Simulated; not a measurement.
Isolated molecules relaxed with PBE0-D4/def2-TZVP; ΔE leaves out vibrations. CBS: MP2 limit from def2 TZ/QZ plus the TZ coupled-cluster correction, frozen cores. This one scheme is used for every species. Functionals use def2-TZVPP. B3LYP here is the variant with VWN-RPA as its local correlation; programs differ in this. Each species was taken in one conformer, which may not be the lowest.

Reaction (formal hydrolysis of a B–B bond): `CB(C)BN` + H₂O → `NBO` + `CBC`

```tsv
level	ΔE (kJ/mol)	difference from CCSD(T)/CBS
PBE-D4	-134.8	5.8
PBE0-D4	-139.0	1.6
B3LYP-D4	-146.7	-6.1
ωB97M-V	-149.2	-8.6
MP2/def2-TZVPP	-147.7	-7.1
CCSD/def2-TZVPP	-146.6	-6.0
CCSD(T)/def2-TZVPP	-144.0	-3.4
HF/def2-QZVPP	-168.6	-28.0
HF/CBS(def2)	-168.6	-28.0
CCSD/CBS(def2)	-143.1	-2.5
CCSD(T)/CBS	-140.6	0
```

Largest T1 diagnostic among the species: 0.012.

The D4 term adds +6.6 kJ/mol with B3LYP and +4.1 kJ/mol with PBE0; it sums over pairs of atoms, weighted by their polarisabilities, and B3LYP, whose exchange is more repulsive, gets the larger term. In def2-TZVPP, CCSD(T) changes the Hartree–Fock value by +24.7 kJ/mol (the triples alone add +2.6 kJ/mol) and MP2 changes it by +21.0 kJ/mol. From PBE to PBE0 (25 % exact exchange), in def2-TZVPP and without D4, ΔE moves by −3.9 kJ/mol.

CCSD(T)/CBS has its own doubt, a few kJ/mol and more with outer-core shells, so smaller differences from it don't rank the levels.

Wall-clock times of runs on species here (3 to 14 atoms): PBE-D4/def2-TZVPP single point (4 runs), 0.25 to 2.5 s each on 2 to 4 threads; PBE0-D4/def2-TZVP vibrational analysis (3 runs), 0.8 to 88 s each on 2 threads. The processor was Arm Neoverse V2 (where recorded). Some hosts were shared, and the program was a development build.
